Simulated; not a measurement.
`COBB(F)Cl`. Charge 0, multiplicity 1.

```tsv
atom	x (Å)	y (Å)	z (Å)
C1	-1.581	0.913	-0.001
O2	-0.488	0.151	0.478
B3	0.581	-0.130	-0.281
B4	1.821	-1.092	0.378
F5	2.855	-0.611	1.041
Cl6	1.790	-2.839	0.138
H7	-2.485	0.305	0.058
H8	-1.416	1.230	-1.034
H9	-1.703	1.790	0.638
H10	0.626	0.283	-1.415
```

(1) What are the harmonic wavenumbers in cm⁻¹ at PBE0-D4/def2-TZVP (finite differences of forces, unscaled)? (Estimate.)

(2) Is this a minimum?

(3) Give the ideal-gas thermochemistry at 298.15 K and 1 bar (rigid rotor, harmonic oscillator; point group C1, symmetry number 1).

Results:

(1) The program gave: 41, 100, 136, 141, 259, 309, 411, 517, 692, 853, 963, 1007, 1132, 1185, 1206, 1321, 1421, 1486, 1491, 1507, 2529, 3044, 3129, 3137.

(2) Yes, all 24 modes are real.

(3) Zero-point energy 167.6 kJ/mol; H(298) − E = 189.7 kJ/mol; entropy 367.7 J/(mol·K), of which translation 167.3, rotation 117.8, vibration 82.7; G(298) − E = 80.1 kJ/mol. Modes under 100 cm⁻¹ are hindered rotations or soft bends, so the harmonic entropy is rough.

Wall times of runs on this molecule (10 atoms): PBE0-D4/def2-TZVP relaxation, 33 s; PBE0-D4/def2-TZVP vibrational analysis, 2.6 min. They ran on 4 threads of Arm Neoverse V1. The hosts were shared, and the program was a development build.
